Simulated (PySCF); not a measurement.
**MoOMe4: 2 charge schemes on one density**

Species: MoOMe4, C4H12MoO (singlet state).
Z-matrix (Å and degrees, PBE0-D3(BJ)/def2-SVP geometry), rows numbered from 1:
```
Mo
O   1  1.6589
C   1  2.1780  2  102.22
H   3  1.1001  1  107.94  2   -65.27
H   3  1.1009  1  109.27  2   176.61
H   3  1.0960  1  113.06  2    55.28
C   1  2.1070  2  114.48  3   -82.47
H   7  1.1002  1  116.01  2   160.35
H   7  1.0992  1  114.23  2    31.41
H   7  1.1134  1   99.71  2   -82.66
C   1  2.1004  2  113.83  3   157.10
H  11  1.1145  1   98.55  2    89.46
H  11  1.0997  1  112.91  2   -23.66
H  11  1.0992  1  117.72  2  -153.33
C   1  2.1830  2  102.20  3    75.20
H  15  1.0994  1  109.90  2    75.59
H  15  1.0969  1  110.51  2   -44.42
H  15  1.1007  1  110.17  2  -164.49
```

Density: PBE0/pcSseg-1 (def2-TZVP on Mo) (PySCF); schemes: Mulliken and ESP-fitted. Geometry: PBE0-D3(BJ)/def2-SVP; no solvent, vibrations or thermal averaging. Atoms past krypton carry effective core potentials; spin–orbit coupling is left out.

Question: Atoms with like bonding are taken together and averaged. Do the Mulliken and ESP-fitted schemes agree on where the charge is lowest?

Answer: All schemes agree: Mulliken C3/C7/C11/C15 (-0.491); ESP-fitted C3/C7/C11/C15 (-0.825).

Question: At which atom do the 2 schemes differ most?

Answer: At Mo1: from +0.476 (Mulliken) to +1.471 e (ESP-fitted), 0.995 e apart.

Question: Tabulate the Mulliken and ESP-fitted charges.

Answer: In e; atoms taken as equivalent share a row and are averaged (×n: the atom named and its like, n in all):

```json
{"atom": "Mo1", "environment": "molybdenum bonded to 4 C and O", "Mulliken": "+0.476", "ESP-fitted": "+1.471"}
{"atom": "O2", "environment": "oxygen bonded to Mo", "Mulliken": "-0.450", "ESP-fitted": "-0.494"}
{"atom": "C3/C7/C11/C15", "environment": "carbon bonded to Mo and 3 H", "Mulliken": "-0.491", "ESP-fitted": "-0.825"}
{"atom": "H4 (×12)", "environment": "hydrogen on C3", "Mulliken": "+0.162", "ESP-fitted": "+0.194"}
```

Mean size of the charges over all atoms: ESP-fitted 0.422 e, Mulliken 0.268 e. Each set sums to the total charge, 0, to within 0.001 e. The Mulliken scheme gives each basis function's population to the atom it is centred on and halves the overlap population of two atoms between them. The ESP scheme is a least-squares fit of atom-centred charges to the potential on four shells outside the van der Waals surface, with the total charge fixed.

Some averages cover members that differ in this geometry: C3/C7/C11/C15, Mulliken -0.564 to -0.415; C3/C7/C11/C15, ESP-fitted -0.886 to -0.776; H4 (×12), ESP-fitted +0.177 to +0.224; H4 (×12), Mulliken +0.147 to +0.185 e.

Question: How many electrons does the Mulliken scheme count on C15?

Answer: Its own charge is -0.425 e, so Z − q = 6.425.

Question: Sum the charges by element, for elements with more than one atom.

Answer: 
```tsv
element	atoms	Mulliken	ESP-fitted
C	4	-1.965	-3.302
H	12	+1.938	+2.325
```

Run time: the PBE0/pcSseg-1 Mo:def2-TZVP NMR shielding run behind this (18 atoms in its input) took 1.7 min of wall time on one thread of Intel Xeon at 2.5 GHz, with a peak memory of 1.4 GiB. The host was shared with other jobs, which can slow a run.
